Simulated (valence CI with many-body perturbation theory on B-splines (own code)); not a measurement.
## Valence orbitals of Ds⁶⁹⁺

Method: relativistic CI+MBPT: five valence electrons over a frozen Dirac-Fock core [Kr], radial functions for each j: 7 s, 7 p, 8 d, 6 f, 4 g, 1 h, with the one-electron correlation potential Σ1 (screened to all orders), the two-electron term Σ2, the three-electron term Σ3, Breit, model QED; selected single and double excitations, second order for the rest (own B-spline code, finite nucleus).

The last digits are not significant, and no measured levels were compared; by estimate large intervals hold to a few tenths of a per cent, small ones and those within an open d or f shell to about a per cent. The list stops below the first excitations out of the core. Only levels of the ground parity were solved; by the run's estimate the other parity begins above the list, which can be wrong where configurations are misplaced.

These are the spectroscopic orbitals of the CI (the correlating ones are not listed), shaped by the core and the other valence electrons. h is the expectation value of the core's Dirac-Fock operator, without the valence repulsion; Σ1 is computed up to l = 3 at one energy for each symmetry, that of its lowest orbital but kept below the first core excitation, so for empty shells it is not the orbital's own correlation shift; Breit and QED include the response of the core.

| Orbital | h (hartree) | Σ1 (cm⁻¹) | Breit (cm⁻¹) | QED (cm⁻¹) | ⟨r⟩ (bohr) |
| --- | --- | --- | --- | --- | --- |
| 5s1/2 | -149.01 | -14137 | 33228 | 23163 | 0.3837 |
| 6s1/2 | -97.803 | -5691 | 17423 | 12498 | 0.5847 |
| 7s1/2 | -69.146 | -2994 | 10085 | 7439 | 0.8294 |
| 5p1/2 | -145.08 | -15180 | 50330 | 4990 | 0.3817 |
| 6p1/2 | -95.659 | -6305 | 27063 | 2737 | 0.5855 |
| 7p1/2 | -67.849 | -3359 | 15552 | 1643 | 0.8330 |
| 5p3/2 | -131.16 | -10612 | 21521 | 5214 | 0.4254 |
| 6p3/2 | -88.122 | -4772 | 12071 | 2960 | 0.6375 |
| 7p3/2 | -63.307 | -2640 | 8666 | 1814 | 0.8944 |
| 4d3/2 | -205.83 | -26965 | 47205 | -2440 | 0.2367 |
| 5d3/2 | -125.47 | -13342 | 21334 | -802 | 0.4151 |
| 6d3/2 | -84.978 | -6264 | 11724 | -401 | 0.6350 |
| 4d5/2 | -200.25 | -24496 | 30048 | -48.3 | 0.2450 |
| 5d5/2 | -122.85 | -12869 | 13932 | 242 | 0.4250 |
| 6d5/2 | -83.525 | -5969 | 7782 | 167 | 0.6469 |
| 4f5/2 | -187.3 | -50980 | 19662 | -3277 | 0.2180 |
| 5f5/2 | -117.11 | -13149 | 8697 | -1283 | 0.4051 |
| 4f7/2 | -185.5 | -40399 | 8704 | -2029 | 0.2217 |
| 5f7/2 | -116.23 | -12045 | 3938 | -717 | 0.4090 |
| 5g7/2 | -111.88 |  | 730 | -662 | 0.3715 |
| 5g9/2 | -111.52 |  | -675 | -398 | 0.3736 |

Among the shells of the start configuration 4d5, Σ1 is largest in size for 4d3/2, where it is 0.060 % of h.

Lowest root of each symmetry, sizes in configuration state functions:

```csv
J,Parity,Roots,Reference,Variational,Second order,Change by selected CI (cm⁻¹),Change by second order (cm⁻¹)
1/2,even,2,77,17405,159419,-12794,-22
3/2,even,3,141,25429,302144,-11186,-30
5/2,even,4,183,25117,407152,-11371,-41
7/2,even,3,192,23943,456962,-10969,-83
9/2,even,2,181,23905,451448,-11630,-82
11/2,even,2,150,24114,402308,-11007,-41
```

The calculation behind this took 2.2 min of wall time on one thread of Arm Neoverse V1. The host was shared with other jobs.
